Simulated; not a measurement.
**Ligand exchange: MgH(NH2) + SiH(NH2)2(SiH3) → Mg(NH2)2 + SiH2(NH2)(SiH3)**

Species: MgH(NH2), singlet; SiH(NH2)2(SiH3), singlet; Mg(NH2)2, singlet; SiH2(NH2)(SiH3), singlet. The partners trade H for NH2: Mg–H and Si–NH2 bonds give way to Mg–NH2 and Si–H.

Shapes, held fixed at every level: PBE0-D4/def2-TZVP. Flexible molecules stand in one conformer, not always the lowest. Programs: an electronic-structure code. Electronic energies: no zero-point or thermal term.

(1) Estimate ΔE of this reaction.

Results:

(1) The highest level, CCSD(T)/def2-TZVPP, gives ΔE = +2.7 kJ/mol; the levels span -12.0 to +10.1. That is about zero within the method's error. They disagree on the sign: 7 of 8 are positive. The column of differences is taken from that level and isn't an error. No measured value is set beside it here. Correlated rows may include outer-core shells of Mg, which these sets cover unevenly. Core time is wall time times threads, on shared x86 and Arm servers, and rough.

```csv
level,kind,ΔE (kJ/mol),less CCSD(T)/def2-TZVPP,core time (sum over the molecules)
r2SCAN-D4/def2-TZVPP,meta-GGA,+5.7,+3.0,58 s
B3LYP-D4/def2-TZVPP,global hybrid,+7.2,+4.5,52 s
BHLYP-D4/def2-TZVPP,global hybrid,+10.1,+7.4,38 s
r2SCAN0-D4/def2-TZVPP,global hybrid,+7.7,+5.0,52 s
wB97X-V/def2-TZVPP,range-separated hybrid,+7.2,+4.5,82 s
MP2/def2-SVP,perturbation theory,-12.0,-14.7,–
CCSD/def2-TZVPP,coupled cluster or CI,+2.2,-0.5,–
CCSD(T)/def2-TZVPP,coupled cluster or CI,+2.7,0.0,10 min
```

Time and hardware: 31 timed runs behind this (inputs of 5 to 12 atoms) took 0.4 s to 2.3 min of wall time each (median 4.8 s), on 2 to 4 threads (processor not recorded), plus one NVIDIA H100 GPU for one of the runs. Some GPUs were shared, and the program was a development build.
